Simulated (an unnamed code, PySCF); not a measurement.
Process, species as SMILES: C[C@H](F)C(=O)O + 6 [H][H] (H2) → 3 C (CH4) + F (HF) + 2 O (H2O)
Each molecule is optimised on its own at B3LYP-D3(BJ)/def2-TZVP (unnamed code), one conformer each, not searched for the lowest.

Property: energy of full hydrogenation (enthalpy at 298 K, with B3LYP-D3(BJ) rigid-rotor harmonic-oscillator terms from PySCF), in eV. Cores are frozen in the correlated levels unless marked. No spin-orbit coupling. No relativistic terms. Basis-set limits of correlation are two-point, X^-3; Hartree-Fock from the larger set. [CCSD(T)-MP2]/basis is that difference in the basis named.

```csv
level,program,energy of full hydrogenation (eV)
revPBE/def2-TZVPD,unnamed code,?
r2SCAN-D3(BJ)/def2-TZVPD,unnamed code + dftd3,?
HSE06-D3(BJ)/def2-TZVPD,unnamed code + dftd3,-3.61
LC-wPBE-D4/def2-TZVPD,unnamed code + dftd4,?
wB97X/def2-TZVPD,unnamed code,-3.61
B2GP-PLYP-D3(BJ)/def2-TZVPD,unnamed code + dftd3,-3.42
"RI-MP2/CBS(cc-pVTZ,cc-pVQZ)+[CCSD(T)-MP2]/cc-pVTZ",unnamed code,-3.63
```

Task: Some entries are withheld; supply them.

Result: 
- revPBE/def2-TZVPD, energy of full hydrogenation (eV): -3.33
- r2SCAN-D3(BJ)/def2-TZVPD, energy of full hydrogenation (eV): -3.20
- LC-wPBE-D4/def2-TZVPD, energy of full hydrogenation (eV): -3.57
